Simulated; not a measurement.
Input (B3LYP-D3(BJ)/def2-TZVP):

Input:
```yaml
crystal:
  periodic: [false, false, false]
  atoms:
    - {symbol: W, position_ang: [0.00515526, 0.00870343, 0.00976382]}
    - {symbol: H, position_ang: [1.29234682, 0.73679986, 1.04646366]}
    - {symbol: H, position_ang: [-1.26152150, 0.74231338, 1.06760890]}
    - {symbol: H, position_ang: [0.01030131, -1.47253358, 1.04288447]}
    - {symbol: H, position_ang: [1.27206698, -0.72461422, -1.04800555]}
    - {symbol: H, position_ang: [-0.00021228, 1.48989368, -1.02344233]}
    - {symbol: H, position_ang: [-1.28207917, -0.71890039, -1.02717074]}
basis:
  gaussian:
    orbitals: def2-TZVP
hamiltonian:
  xc: b3lyp
  dispersion: d3bj
total_charge: -1
magnetization: {spin_polarized: true, initial_magnetization: 1}
relax: {f_tol: 0.002, max_steps: 150}
```

End of the output:

```
657 factors; their error is unknown
mean field: 0.23 GiB planned
mean field -1922.79540386 eV, -70.6614277742 hartree, gradient 2.0e-5 eV, S^2 0.754881; 0 other end points of the search recorded, 0 dependent functions left out
the calculation of the forces begins
reference -1922.79567193 eV, -70.6614376256 hartree; 11, 10 occupied and 65, 66 virtual orbitals, 657 factors
relax step  20: F+E_penalty+E_count = -1922.97863923 eV  Δ(F+E_penalty+E_count) = -1.077e-4 eV  max|allowed force component| = 1.691e-3 eV/Å  Δτ_max = 0.0071 Å  (40 SCF iters, accepted)
these checks for a lower state are left out or cut short: starts, cluster_reference, orbital_swaps, neighbouring_geometries, increment
integrals: 0.02 GiB planned
657 factors; their error is unknown
mean field: 0.23 GiB planned
mean field -1922.79540756 eV, -70.6614279105 hartree, gradient 8.8e-6 eV, S^2 0.754881; 0 other end points of the search recorded, 0 dependent functions left out
the calculation of the forces begins
reference -1922.79567562 eV, -70.6614377614 hartree; 11, 10 occupied and 65, 66 virtual orbitals, 657 factors
relax step  21: F+E_penalty+E_count = -1922.97864457 eV  Δ(F+E_penalty+E_count) = -5.336e-6 eV  max|allowed force component| = 5.428e-4 eV/Å  Δτ_max = 0.0036 Å  (32 SCF iters, accepted)
integrals: 0.02 GiB planned
657 factors; their error is unknown
mean field: 0.23 GiB planned
mean field evaluation 352: about -1922.7954 eV, gradient 5.9e-5 eV
mean field -1922.79540756 eV, -70.6614279105 hartree, gradient 7.8e-6 eV, S^2 0.754881; 3 other end points of the search recorded, 0 dependent functions left out
the calculation of the forces begins
reference -1922.79567562 eV, -70.6614377614 hartree; 11, 10 occupied and 65, 66 virtual orbitals, 657 factors
Total energy: -1922.97891262 eV, -70.6681715970 hartree
Atom 0 at     0.054554    -0.176377     0.036619 Å, force     0.000304     0.000543     0.000070 eV/Å
Atom 1 at     0.725391     1.367626     0.461464 Å, force     0.000151     0.000209     0.000335 eV/Å
Atom 2 at    -0.270059     0.274801     1.678526 Å, force     0.000194     0.000181    -0.000037 eV/Å
Atom 3 at    -0.830152    -1.576755     0.748300 Å, force     0.000106    -0.000144    -0.000276 eV/Å
Atom 4 at     1.684929    -0.351922    -0.577170 Å, force    -0.000393    -0.000208     0.000090 eV/Å
Atom 5 at     0.010824     0.919483    -1.309477 Å, force    -0.000209    -0.000470     0.000186 eV/Å
Atom 6 at    -1.339429    -0.395195    -0.970158 Å, force    -0.000153    -0.000111    -0.000368 eV/Å
Dipole moment:     0.100654    -0.208780     0.012193 e Å
```

The spin state was set by rule; other spins were not relaxed.
